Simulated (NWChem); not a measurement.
```csv
,SMILES,formula,geometry optimised at
A,[F][Bi]([Cl])[Cl],BiCl2F,PBE-D3(BJ)/def2-SVP
B,[CH3][InH][CH3],C2H7In,PBE0/def2-SVP
C,[NH2][Be][Cl],BeNH2Cl,PBE0/def2-SVP
D,[SiH3][InH2],InSiH5,PBE0/def2-SVP
```

Problem. Rank by lowest singlet excitation energy, lowest first, as NWChem gives it at PBE/def2-SVP, TDA; def2 core potentials past Kr. Flexible species stand in one conformer each, which need not be the lowest.

Solution. D (3.73 eV), B (4.23 eV), A (4.73 eV), C (5.55 eV)
